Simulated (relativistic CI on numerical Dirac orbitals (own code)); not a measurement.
Rf78+: computed level list

Method of calculation: Dirac-Coulomb-Breit CI, orbitals from a KLI potential per configuration, model QED (radiative potential, 1s self-energy scaled to tabulated hydrogen-like ionisation energies), unscaled Slater integrals (own radial code, finite nucleus).

Configurations in the expansion (outside the closed core [Ne]): 3s²3p⁶3d⁸, 3s²3p⁵3d⁹, 3s²3p⁴3d¹⁰, 3s3p⁶3d⁹, 3p⁶3d¹⁰, 3s3p⁵3d¹⁰, 3s²3p⁶3d⁷4s, 3s²3p⁶3d⁷4p, 3s²3p⁴3d⁹4s, 3s²3p⁶3d⁷4d, 3s²3p⁵3d⁸4s, 3s²3p⁶3d⁷4f, 3s²3p⁴3d⁹4p, 3s²3p⁶3d⁶4s², 3s²3p⁵3d⁸4p, 3s²3p⁴3d⁹4d, 3s3p⁵3d⁹4s, 3s²3p⁶3d⁶4s4p, 3s²3p⁵3d⁸4d, 3s²3p⁶3d⁶4s4d, 3s²3p⁶3d⁷5s, 3s3p⁵3d⁹4p, 3s²3p⁶3d⁶4p², 3s²3p⁵3d⁸4f, 3s²3p⁵3d⁷4s², 3s3p⁶3d⁸4s, 3s²3p⁶3d⁷5p, 3s3p⁵3d⁹4d, 3s²3p⁶3d⁶4p4d, 3s²3p⁶3d⁷5d, 3s²3p⁵3d⁷4s4p, 3s²3p⁶3d⁷5f, 3p⁶3d⁹4s, 3s²3p⁶3d⁷5g, 3s3p⁶3d⁸4p, 3s²3p⁴3d⁸4s². Levels of other configurations are missing.

The lowest level is 3s²3p⁶3d⁸ ³F4, with 82 % of that term; Hund's rules for 3s²3p⁶3d⁸ give ³F with J = 4, in agreement.

```tsv
No.	Configuration	Term	J	E (Ry)	%	Landé g
1	3s²3p⁶3d⁸	³F	4	0.000	82	1.182
2	3s²3p⁶3d⁸	¹D	2	1.095	48	1.169
3	3s²3p⁶3d⁸	¹S	0	3.591	56	
4	3s²3p⁶3d⁸	³F	3	24.785	100	1.058
5	3s²3p⁶3d⁸	³P	2	25.916	51	1.138
6	3s²3p⁶3d⁸	¹G	4	26.329	82	1.018
7	3s²3p⁶3d⁸	³P	1	26.619	100	1.478
8	3s²3p⁶3d⁸	³F	2	50.390	65	0.783
9	3s²3p⁶3d⁸	³P	0	53.270	57	
10	3s²3p⁵3d⁹	³F°	4	67.333	100	1.225
11	3s²3p⁵3d⁹	¹D°	2	68.505	49	1.176
12	3s²3p⁵3d⁹	³D°	3	70.333	74	1.224
13	3s²3p⁵3d⁹	¹P°	1	71.641	58	1.094
14	3s²3p⁵3d⁹	³D°	2	93.810	54	1.048
15	3s²3p⁵3d⁹	³P°	0	94.809	100	
16	3s²3p⁵3d⁹	³F°	3	94.844	54	1.031
17	3s²3p⁵3d⁹	³P°	1	94.866	51	1.020
18	3s²3p⁴3d¹⁰	³P	2	138.313	67	1.309
19	3s²3p⁴3d¹⁰	¹S	0	140.745	66	
20	3s²3p⁵3d⁹	³P°	2	202.461	48	1.269
21	3s²3p⁵3d⁹	³F°	3	203.117	42	1.082
22	3s²3p⁵3d⁹	³F°	2	225.368	74	0.737
23	3s²3p⁵3d⁹	³D°	1	229.381	49	0.812
24	3s3p⁶3d⁹	³D	3	232.598	100	1.307
25	3s3p⁶3d⁹	¹D	2	234.067	55	1.053
26	3s3p⁶3d⁹	³D	1	257.797	100	0.475
27	3s3p⁶3d⁹	³D	2	258.384	55	1.067
28	3d⁷(4F)4s	⁵F	5	265.404	52	1.266
29	3d⁷(4F)4s	³F	4	265.839	42	1.104
30	3d⁷(2P)4s	³P	2	267.123	51	1.387
31	3d⁷(2P)4s	¹P	1	267.296	32	0.981
32	3d⁷(2D)4s	³D	3	268.037	53	1.320
33	3d⁷(2D)4s	¹D	2	268.298	32	1.050
34	3s²3p⁴3d¹⁰	³P	1	270.986	100	1.477
35	3s²3p⁴3d¹⁰	¹D	2	272.555	65	1.128
36	3d⁷(2G)4p	³F°	4	278.311	34	1.239
37	3d⁷(4F)4p	³G°	5	278.467	36	1.132
38	3d⁷(2P)4p	³P°	1	279.946	30	1.318
39	3d⁷(2P)4p	³D°	2	280.008	29	1.050
40	3d⁷(2D)4p	³P°	2	280.892	29	1.275
41	3d⁷(2D)4p	³F°	3	280.985	27	1.096
42	3d⁷(4F)4s	⁵F	4	290.436	72	1.253
43	3d⁷(4F)4s	³F	3	290.724	45	1.050
44	3d⁷(4F)4s	⁵F	5	291.022	41	1.190
45	3d⁷(4F)4s	³F	4	291.330	40	1.015
46	3d⁷(4P)4s	⁵P	2	291.777	34	1.282
47	3d⁷(2D)4s	³D	1	291.783	27	1.133
48	3d⁷(4P)4s	⁵P	3	291.914	52	1.440
49	3d⁷(2H)4s	³H	6	291.922	100	1.142
50	3d⁷(4P)4s	³P	1	292.146	48	1.458
51	3d⁷(2H)4s	¹H	5	292.189	60	0.989
52	3d⁷(2P)4s	³P	0	292.314	100	
53	3d⁷(4P)4s	³P	2	292.345	44	1.234
54	3d⁷(2F)4s	³F	4	293.043	65	1.153
55	3d⁷(2F)4s	³F	3	293.144	48	0.959
56	3d⁷(2F)4s	¹F	3	293.506	41	1.145
57	3d⁷(2F)4s	³F	2	293.561	57	0.862
58	3d⁷(2D)4s	³D	1	295.718	88	0.514
59	3d⁷(2D)4s	³D	2	295.826	53	1.098
60	3s3p⁵3d¹⁰	³P°	2	300.223	100	1.470
61	3d⁷(4F)4p	⁵G°	4	303.388	35	1.078
62	3d⁷(4F)4p	⁵F°	3	303.397	30	1.208
63	3d⁷(2H)4p	³I°	5	303.959	28	1.054
64	3d⁷(4F)4p	⁵D°	4	304.145	24	1.145
65	3s3p⁵3d¹⁰	¹P°	1	304.387	64	1.153
66	3d⁷(2D)4p	³F°	2	304.604	31	0.972
67	3d⁷(2D)4p	³D°	1	304.611	38	0.973
68	3d⁷(4P)4p	⁵P°	2	304.722	21	1.427
69	3d⁷(2P)4p	³P°	0	304.781	43	
70	3d⁷(2H)4p	³I°	6	304.795	39	1.030
```

Energies count from the lowest computed level; ° marks odd parity. Percentages are summed over parent terms; the parents shown are those of the largest component, closed shells are left out there.

The mean weight of the leading LS term, summed over parents, in these 70 levels is 56 %, and that of the leading jj configuration (from the same eigenvectors) 100 %, so jj coupling describes them better and the LS labels are nominal.

At this charge energies of transitions that change n are usually good to better than 1 %, and those within a shell (Δn = 0) to a few per cent.

LS names give the leading component of a level, which can be under half, so a name can repeat, a term be missing and a line seem to break the LS rules.

The run behind this took 9.6 s of wall time on one thread (processor not recorded).
